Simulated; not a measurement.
Nudged elastic band run: H₉NOSi₂

Input:

```yaml
crystal:
  periodic: [false, false, false]
  atoms:
    - { symbol: Si, position_ang: [-0.949117, 0.370858, 0.803527] }
    - { symbol: Si, position_ang: [0.158731, -1.69649, 0.701752] }
    - { symbol: H, position_ang: [-2.083706, 0.317734, -0.181175] }
    - { symbol: H, position_ang: [-1.57156, 0.524826, 2.148556] }
    - { symbol: "N", position_ang: [0.208074, 1.644041, 0.596177] }
    - { symbol: H, position_ang: [1.223202, -0.185769, -1.876326] }
    - { symbol: O, position_ang: [0.981456, 0.715353, -2.146682] }
    - { symbol: H, position_ang: [1.144454, -1.869084, 1.804222] }
    - { symbol: H, position_ang: [-0.800216, -2.838228, 0.746749] }
    - { symbol: H, position_ang: [0.915735, -1.831454, -0.584517] }
    - { symbol: H, position_ang: [0.673355, 1.66533, -0.309844] }
    - { symbol: H, position_ang: [-0.038162, 2.576054, 0.909972] }
    - { symbol: H, position_ang: [0.137756, 0.606827, -2.612308] }
magnetization:
  spin_polarized: true
basis:
  gaussian: { orbitals: "6-31G*" }
hamiltonian:
  xc: b3lyp
  dispersion: d4
neb:
  order_check: false
  images: 5
  f_tol: 0.2
  max_iterations: 60
  final_atoms:
    - { symbol: Si, position_ang: [-1.18156582, 1.27932053, -0.24451604] }
    - { symbol: Si, position_ang: [0.94667882, -2.14686359, 0.29933774] }
    - { symbol: H, position_ang: [-2.23858358, 2.31175933, -0.31146556] }
    - { symbol: H, position_ang: [-1.6325274, 0.03632054, 0.44223301] }
    - { symbol: "N", position_ang: [0.10570453, 1.86251187, 0.74178094] }
    - { symbol: H, position_ang: [0.80954847, -1.3948281, -0.97674668] }
    - { symbol: O, position_ang: [-0.85478721, 0.97552592, -1.85321673] }
    - { symbol: H, position_ang: [1.17942485, -1.17940033, 1.4026266] }
    - { symbol: H, position_ang: [-0.29502697, -2.91612274, 0.55401993] }
    - { symbol: H, position_ang: [2.109985, -3.06357904, 0.19340312] }
    - { symbol: H, position_ang: [0.54612701, 2.75674201, 0.56463389] }
    - { symbol: H, position_ang: [0.73562984, 1.22350584, 1.21001718] }
    - { symbol: H, position_ang: [-0.23060553, 0.25510575, -2.02200441] }
  initial_path:
    images:
      - { positions_ang: [[-0.949117, 0.370858, 0.803527], [0.158731, -1.69649, 0.701752], [-2.083706, 0.317734, -0.181175], [-1.57156, 0.524826, 2.148556], [0.208074, 1.644041, 0.596177], [1.223202, -0.185769, -1.876326], [0.981456, 0.715353, -2.146682], [1.144454, -1.869084, 1.804222], [-0.800216, -2.838228, 0.746749], [0.915735, -1.831454, -0.584517], [0.673355, 1.66533, -0.309844], [-0.038162, 2.576054, 0.909972], [0.137756, 0.606827, -2.612308]] }
      - { positions_ang: [[-0.89849977, 0.41567671, 0.59796337], [0.26386301, -1.71403645, 0.60594277], [-2.08566711, 0.45365157, -0.27512802], [-1.45483692, 0.43234935, 1.95967995], [0.24030484, 1.69721949, 0.54598556], [1.00244336, -0.329169, -1.60827741], [0.62950675, 0.56737417, -2.00999254], [1.06286247, -1.7830058, 1.80605442], [-0.75035893, -2.78898172, 0.64172717], [1.13755162, -2.06485046, -0.44757672], [0.64308609, 1.90853775, -0.31255806], [0.04763314, 2.49659455, 1.03745473], [0.16211346, 0.70863783, -2.54117221]] }
      - { positions_ang: [[-0.84788255, 0.46049542, 0.39239974], [0.36899503, -1.7315829, 0.51013353], [-2.08762823, 0.58956914, -0.36908104], [-1.33811383, 0.3398727, 1.7708039], [0.27253567, 1.75039799, 0.49579412], [0.78168471, -0.47256899, -1.34022882], [0.27755749, 0.41939533, -1.87330308], [0.98127095, -1.6969276, 1.80788684], [-0.70050187, -2.73973544, 0.53670534], [1.35936824, -2.29824691, -0.31063644], [0.61281718, 2.15174551, -0.31527212], [0.13342828, 2.4171351, 1.16493745], [0.18647092, 0.81044866, -2.47003642]] }
      - { positions_ang: [[-0.79726532, 0.50531413, 0.18683611], [0.47412704, -1.74912935, 0.4143243], [-2.08958934, 0.72548671, -0.46303407], [-1.22139075, 0.24739605, 1.58192786], [0.30476651, 1.80357648, 0.44560267], [0.56092607, -0.61596899, -1.07218023], [-0.07439176, 0.2714165, -1.73661363], [0.89967942, -1.6108494, 1.80971926], [-0.6506448, -2.69048916, 0.43168351], [1.58118486, -2.53164337, -0.17369616], [0.58254827, 2.39495326, -0.31798617], [0.21922342, 2.33767566, 1.29242018], [0.21082838, 0.9122595, -2.39890063]] }
      - { positions_ang: [[-0.92536549, 0.76331627, 0.04305206], [0.6316443, -1.88170743, 0.37599545], [-2.13925409, 1.25424425, -0.41251123], [-1.3584363, 0.17703755, 1.20202957], [0.23841252, 1.82322161, 0.54432876], [0.6438002, -0.87558869, -1.04036905], [-0.33452358, 0.50611964, -1.77548133], [0.9929279, -1.46703305, 1.67402171], [-0.53210553, -2.76570035, 0.47246232], [1.75745157, -2.70895526, -0.05132973], [0.57040785, 2.51554951, -0.02377949], [0.39135889, 1.96628572, 1.26495251], [0.06368374, 0.69320825, -2.27326855]] }
      - { positions_ang: [[-1.05346566, 1.0213184, -0.10073199], [0.78916156, -2.01428551, 0.33766659], [-2.18891883, 1.78300179, -0.36198839], [-1.49548185, 0.10667905, 0.82213129], [0.17205853, 1.84286674, 0.64305485], [0.72667433, -1.1352084, -1.00855786], [-0.5946554, 0.74082278, -1.81434903], [1.08617637, -1.32321669, 1.53832416], [-0.41356625, -2.84091155, 0.51324112], [1.93371829, -2.88626715, 0.0710367], [0.55826743, 2.63614576, 0.2704272], [0.56349437, 1.59489578, 1.23748485], [-0.08346089, 0.474157, -2.14763648]] }
      - { positions_ang: [[-1.18156582, 1.27932053, -0.24451604], [0.94667882, -2.14686359, 0.29933774], [-2.23858358, 2.31175933, -0.31146556], [-1.6325274, 0.03632054, 0.44223301], [0.10570453, 1.86251187, 0.74178094], [0.80954847, -1.3948281, -0.97674668], [-0.85478721, 0.97552592, -1.85321673], [1.17942485, -1.17940033, 1.4026266], [-0.29502697, -2.91612274, 0.55401993], [2.109985, -3.06357904, 0.19340312], [0.54612701, 2.75674201, 0.56463389], [0.73562984, 1.22350584, 1.21001718], [-0.23060553, 0.25510575, -2.02200441]] }
```

Launched with:

```bash
$ dft run input.yaml --threads 2 --pin off --max-ram 3072MiB --backend cpu --events-out ev --progress --plain --runs-dir out
```

Output, in part (warnings, iteration lines, the closing report on the highest movable image, with atoms numbered from 0):

```
NEB end point (image 0): max|allowed force component| = 2.860e-2 eV/Å (the criterion of neb.relax_end_points is 4.000e-2)
NEB end point (image 6): max|allowed force component| = 1.046e-2 eV/Å (the criterion of neb.relax_end_points is 4.000e-2)
NEB iter   1: max|band force component| = 4.027e1 eV/Å  barrier→ = 10.6274 eV  barrier← = 11.6395 eV  Δτ_max = 0.2000 Å  (188 SCF iters)
NEB iter   2: max|band force component| = 3.927e0 eV/Å  barrier→ = 2.0679 eV  barrier← = 3.0800 eV  Δτ_max = 0.2000 Å  (151 SCF iters)
NEB iter   3: max|band force component| = 1.846e0 eV/Å  barrier→ = 1.9844 eV  barrier← = 2.9965 eV  Δτ_max = 0.2000 Å  (144 SCF iters)
NEB iter   4: max|band force component| = 1.985e0 eV/Å  barrier→ = 1.9273 eV  barrier← = 2.9394 eV  Δτ_max = 0.0992 Å  (143 SCF iters)
NEB iter   5: max|band force component| = 1.545e0 eV/Å  barrier→ = 1.8534 eV  barrier← = 2.8655 eV  Δτ_max = 0.0999 Å  (136 SCF iters)
NEB iter   6: max|band force component| = 7.330e-1 eV/Å  barrier→ = 1.8075 eV  barrier← = 2.8197 eV  Δτ_max = 0.1005 Å  (137 SCF iters)
NEB iter   7: max|band force component| = 6.721e-1 eV/Å  barrier→ = 1.7657 eV  barrier← = 2.7779 eV  Δτ_max = 0.1000 Å  (135 SCF iters)
NEB iter   8: max|band force component| = 1.115e0 eV/Å  barrier→ = 1.6054 eV  barrier← = 2.6175 eV  Δτ_max = 0.0502 Å  (136 SCF iters)
NEB iter   9: max|band force component| = 1.245e0 eV/Å  barrier→ = 1.5126 eV  barrier← = 2.5248 eV  Δτ_max = 0.1002 Å  (132 SCF iters)
NEB iter  10: max|band force component| = 1.323e0 eV/Å  barrier→ = 1.2761 eV  barrier← = 2.2882 eV  Δτ_max = 0.2000 Å  (134 SCF iters)
NEB iter  11: max|band force component| = 1.529e0 eV/Å  barrier→ = 0.8416 eV  barrier← = 1.8537 eV  Δτ_max = 0.1014 Å  (136 SCF iters)
NEB iter  12: max|band force component| = 8.102e-1 eV/Å  barrier→ = 0.6559 eV  barrier← = 1.6680 eV  Δτ_max = 0.0998 Å  (134 SCF iters)
NEB iter  13: max|band force component| = 6.345e-1 eV/Å  barrier→ = 0.6172 eV  barrier← = 1.6294 eV  Δτ_max = 0.0999 Å  (131 SCF iters)
NEB iter  14: max|band force component| = 4.622e-1 eV/Å  barrier→ = 0.5614 eV  barrier← = 1.5735 eV  CI = image 2  Δτ_max = 0.0997 Å  (133 SCF iters)
NEB iter  15: max|band force component| = 1.322e0 eV/Å  barrier→ = 0.7705 eV  barrier← = 1.7827 eV  CI = image 2  Δτ_max = 0.0501 Å  (136 SCF iters)
NEB iter  16: max|band force component| = 1.752e0 eV/Å  barrier→ = 0.8273 eV  barrier← = 1.8395 eV  CI = image 2  Δτ_max = 0.1003 Å  (128 SCF iters)
NEB iter  17: max|band force component| = 2.164e0 eV/Å  barrier→ = 0.9633 eV  barrier← = 1.9754 eV  CI = image 2  Δτ_max = 0.2000 Å  (134 SCF iters)
NEB iter  18: max|band force component| = 2.919e0 eV/Å  barrier→ = 1.3720 eV  barrier← = 2.3841 eV  CI = image 2  Δτ_max = 0.2000 Å  (127 SCF iters)
NEB iter  19: max|band force component| = 2.560e0 eV/Å  barrier→ = 1.7906 eV  barrier← = 2.8027 eV  CI = image 2  Δτ_max = 0.2000 Å  (136 SCF iters)
NEB iter  20: max|band force component| = 1.458e0 eV/Å  barrier→ = 2.1788 eV  barrier← = 3.1909 eV  CI = image 2  Δτ_max = 0.1958 Å  (136 SCF iters)
NEB iter  21: max|band force component| = 1.603e0 eV/Å  barrier→ = 1.9275 eV  barrier← = 2.9396 eV  CI = image 2  Δτ_max = 0.1994 Å  (134 SCF iters)
NEB iter  22: max|band force component| = 1.169e0 eV/Å  barrier→ = 1.7872 eV  barrier← = 2.7994 eV  CI = image 2  Δτ_max = 0.1998 Å  (132 SCF iters)
NEB iter  23: max|band force component| = 7.441e-1 eV/Å  barrier→ = 1.7558 eV  barrier← = 2.7680 eV  CI = image 2  Δτ_max = 0.1797 Å  (136 SCF iters)
NEB iter  24: max|band force component| = 4.573e-1 eV/Å  barrier→ = 1.7365 eV  barrier← = 2.7486 eV  CI = image 2  Δτ_max = 0.1547 Å  (126 SCF iters)
NEB iter  25: max|band force component| = 5.414e-1 eV/Å  barrier→ = 1.7441 eV  barrier← = 2.7562 eV  CI = image 2  Δτ_max = 0.0765 Å  (131 SCF iters)
NEB iter  26: max|band force component| = 2.916e-1 eV/Å  barrier→ = 1.7258 eV  barrier← = 2.7379 eV  CI = image 2  Δτ_max = 0.1529 Å  (127 SCF iters)
NEB iter  27: max|band force component| = 1.899e-1 eV/Å  barrier→ = 1.7040 eV  barrier← = 2.7161 eV  CI = image 2  Δτ_max = 0.0000 Å  (265 SCF iters)
Total energy: -19437.91428446 eV, -714.3301744624 hartree
Atom 0 at    -0.635377     0.606646     0.108098 Å, force    -0.179092     0.010728     0.048925 eV/Å
Atom 1 at     0.364876    -2.030805     0.278283 Å, force     0.122853    -0.045903    -0.022282 eV/Å
Atom 2 at    -1.978347     0.306408    -0.436170 Å, force    -0.002501     0.069826     0.005921 eV/Å
Atom 3 at    -0.616538     0.192030     1.544588 Å, force     0.048417     0.073582    -0.047366 eV/Å
Atom 4 at    -0.072958     2.230634     0.291997 Å, force     0.026080     0.056906    -0.008000 eV/Å
Atom 5 at     0.424563    -0.607676    -1.065741 Å, force     0.027266    -0.160670    -0.148512 eV/Å
Atom 6 at     0.240099     0.406333    -1.575148 Å, force    -0.012903     0.073594     0.074877 eV/Å
Atom 7 at     1.318326    -1.867863     1.419530 Å, force     0.026135    -0.035850     0.035043 eV/Å
Atom 8 at    -0.901349    -2.566815     0.867020 Å, force    -0.037408     0.037668     0.000335 eV/Å
Atom 9 at     0.922849    -3.133822    -0.571719 Å, force     0.005246    -0.049322     0.004001 eV/Å
Atom 10 at    -0.040016     2.908574    -0.458972 Å, force    -0.025403    -0.005122    -0.012822 eV/Å
Atom 11 at    -0.121091     2.675537     1.199385 Å, force    -0.016141    -0.026284     0.003937 eV/Å
Atom 12 at     1.094966     0.880818    -1.601049 Å, force     0.017452     0.000848     0.065942 eV/Å
Dipole moment:     0.177230     0.888653    -0.149477 e Å
```

The forces met the threshold. The threshold of 0.2 eV/Å is loose, so the images may lie well off the minimum-energy path. Neighbouring images differ by up to 2.5 eV, so the band resolves the path poorly. The order of the stationary point at the top wasn't checked. The orbitals stay closed-shell, which can raise the energy where a bond breaks towards radicals; this wasn't checked here.

Final band (atoms are numbered from 1 in the order of the input):

```
image  path coordinate (Å)  energy (eV)  Si1–Si2 (Å)  H6–O7 (Å)  Si1–O7 (Å)
    0                 0.00         0.00         2.35       0.97        3.54
    1                 2.24         0.10         2.36       0.97        3.00
    2                 4.48         1.70         2.83       1.15        1.91
    3                 6.07        -0.81         3.63       2.23        1.66
    4                 7.67        -0.98         4.14       2.86        1.66
    5                 9.27        -1.00         4.13       2.98        1.67
    6                10.87        -1.01         4.07       3.03        1.67
```

The run took 14 min on 2 threads of Arm Neoverse N1 (shared host), peak memory 0.26 GiB.
